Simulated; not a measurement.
All-electron atom: neutral moscovium in [Rn] 5f14 6d10 7s2 7p3 (a chosen configuration; the ground configuration is not known). Calculated with a radial shooting solver on a logarithmic mesh with Libxc functionals: scalar-relativistic Kohn-Sham, r2SCAN, spin-polarised, spherical densities, finite nucleus; open shells are filled with parallel spins first (spin-orbit coupling, left out, can overturn this in heavy ions); meta-GGA in the generalised Kohn-Sham scheme; Fermi nuclear charge, rms radius 6.1 fm (estimated from 0.836 A^(1/3) + 0.57 fm).

Radial electron density D(r) = 4 pi r^2 rho(r):

```
   r/bohr * D(r) (the largest magnitude, 244, reaches the edge; | marks zero)
0.0009719 |                 *
 0.001338 |                      *
 0.001843 |                            *
 0.002538 |                                   *
 0.003496 |                                       *
 0.004814 |                                         *
  0.00663 |                                       *
  0.00913 |                                   *
  0.01257 |                                  *
  0.01731 |                                        *
  0.02384 |                                                   *
  0.03284 |                                                     *
  0.04522 |                                            *
  0.06227 |                                             *
  0.08645 |                                                      *
    0.119 |                                           *
   0.1639 |                                      *
   0.2258 |                                         *
   0.3109 |                      *
   0.4282 |                 *
   0.5897 |               *
    0.812 |       *
    1.118 |    *
     1.54 |  *
    2.121 |*
    2.921 *
    4.022 *
    5.539 *
    7.628 *
     10.5 *
```

D(r) has 5 maxima, at r = 0.00478, 0.0296, 0.0871, 0.203, 0.468 bohr, and minima at 0.0115, 0.0531, 0.148, 0.383 bohr, inside which lie 1.76, 10.48, 30.18, 62.64 electrons.

Time and hardware: the run behind this took 0.33 s of wall time on one thread of Arm Neoverse V2. The host was shared with other jobs, which can slow a run.
